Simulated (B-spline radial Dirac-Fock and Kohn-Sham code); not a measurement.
Dipole and non-dipole photoemission parameters of Po 4f7/2

System: atomic polonium in the configuration [Xe] 4f14 5d10 6s2 6p4; threshold 184.0 eV (tabulated edge). Model: Dirac-Hartree-Slater photoionisation with a Latter tail; cross sections with all multipoles, angular parameters from the dipole term and its interference with E2. Program: a radial atomic solver.

For linearly polarised light dσ/dΩ = σ/(4π) [1 + β P₂(cos θ) + (δ + γ cos²θ) sin θ cos φ], with θ from the polarisation vector and φ the angle between the beam and the projection of the electron momentum on the plane normal to the polarisation.

```
hν (eV)  σ (kb)      β       γ       δ
    200     179  0.607  -0.053  -0.015
    291    1580  0.512   0.002   0.006
    300    1780  0.438   0.000   0.007
    318    2140  0.347  -0.004   0.007
    369    2630  0.288  -0.010   0.009
    415    2670  0.329  -0.014   0.012
    486    2390  0.427  -0.017   0.016
    600    1800  0.578  -0.017   0.023
    647    1580  0.631  -0.015   0.026
    700    1360  0.684  -0.011   0.029
    791    1050  0.760  -0.002   0.035
   1000     606  0.883   0.032   0.047
   1130     442  0.934   0.060   0.054
   1360     265  0.994   0.118   0.066
   1400     244  1.002   0.129   0.068
   2170    63.6  1.058   0.357   0.104
   2240    57.4  1.058   0.377   0.108
   2450    42.6  1.055   0.438   0.117
   2460    42.1  1.055   0.441   0.117
   3690    10.3  1.004   0.758   0.171
   4000       ?      ?       ?       ?
   4260    6.06  0.973   0.880   0.195
   6180    1.46  0.874   1.199   0.275
 9251.7   0.287  0.750   1.525   0.398
  12000  0.0961  0.670   1.711   0.501
```

Q: Give the values at 4000 eV.

A: σ = 7.64 kb, β = 0.987, γ = 0.826, δ = 0.184.

Values without a named source are computed, but for edge energies of neutral atoms, which are taken from tables.
